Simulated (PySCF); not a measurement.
Stepwise substitution at one centre (In OCH3-N(CH3)2). Isolated molecules, 0 K electronic values unless said otherwise. One relaxed conformer stands for each flexible species; it need not be the lowest. Strings in code marks are SMILES.

The brightest of the four lowest singlets (TDA) from two functionals at the same geometries (PBE0-D4/def2-SVP), both in PySCF: PBE-D3(BJ)/def2-TZVP and PBE0-D4/def2-TZVP. Excitations are Tamm–Dancoff values on a coarser integration grid. The basis has no diffuse functions, so Rydberg states are missing or too high.

```json
[
 {"species": "0 of 3 OCH3 replaced by N(CH3)2 (`[O](C)[In]([O]C)[O]C`)", "PBE0-D4/def2-TZVP (eV)": "4.83"},
 {"species": "2 of 3 OCH3 replaced by N(CH3)2 (`C[O][In]([N](C)C)[N](C)C`)", "PBE0-D4/def2-TZVP (eV)": "4.63"},
 {"species": "3 of 3 OCH3 replaced by N(CH3)2", "PBE0-D4/def2-TZVP (eV)": "4.52"}
]
```

Q: What does PBE-D3(BJ)/def2-TZVP give for each?

A: 
- 0 of 3 OCH3 replaced by N(CH3)2 (`[O](C)[In]([O]C)[O]C`): 4.07
- 2 of 3 OCH3 replaced by N(CH3)2 (`C[O][In]([N](C)C)[N](C)C`): 4.01
- 3 of 3 OCH3 replaced by N(CH3)2: 3.88
Over these rows, drawn at random from the members with no instability flagged (it was tested for open shells, ions and some series alone), PBE minus PBE0-D4: mean -0.67 eV, from -0.76 eV to -0.61 eV.
